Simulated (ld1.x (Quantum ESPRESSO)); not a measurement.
Pseudopotential generation for promethium: PAW, BLYP, scalar-relativistic.

promethium, PAW, made with ld1.x (Quantum ESPRESSO) 7.5 (BLYP, scalar-relativistic). Core [Kr] 4d10, reference 4f5 5s2 5p6 5d0 6s1.75 6p0.25. Waves: 5s (bound): rcut 2.05, rcutus 2.55 bohr; 6s (bound): rcut 2.05, rcutus 2.55 bohr; 5p (bound): rcut 2.25, rcutus 3.05 bohr; 6p (bound): rcut 2.25, rcutus 3.05 bohr; 5d (bound, empty): rcut 2.95, rcutus 3.15 bohr; 5d channel at 1.15 Ry: rcut 2.95, rcutus 3.15 bohr; 4f (bound): rcut 0.70, rcutus 0.90 bohr; 4f channel at 0.45 Ry: rcut 0.70, rcutus 0.90 bohr. Local part: all-electron potential smoothed inside 1.25 bohr (lloc = -1). Core correction: a·sin(br)/r model core, default radius (core density twice the valence density). Augmentation charge: PSQ, inside the norm-conserving radii.

All-electron outer shells of the reference configuration (BLYP, scalar-relativistic, ld1.x):

| shell | level (eV) | outermost node (bohr) | outermost maximum (bohr) |
| --- | --- | --- | --- |
| 4p | -236.66 | 0.31 | 0.58 |
| 4d | -122.79 | 0.29 | 0.60 |
| 5s | -41.97 | 0.70 | 1.29 |
| 5p | -22.75 | 0.75 | 1.46 |
| 6s | -3.61 | 1.73 | 3.63 |
| 4f | -2.25 | – | 0.64 |
| 5d | -1.91 | 0.86 | 2.23 |
| 6p | -1.22 | 2.09 | 5.02 |

(1) Is a potential produced?

## Answers

(1) No. ld1.x (Quantum ESPRESSO) 7.5 stopped with "new_paw_hamiltonian: negative rho": the spherical valence density built from the smooth waves and the augmentation charge turned negative at some radius.

The run behind this lasted 0.16 s of wall time on one thread (processor not recorded).
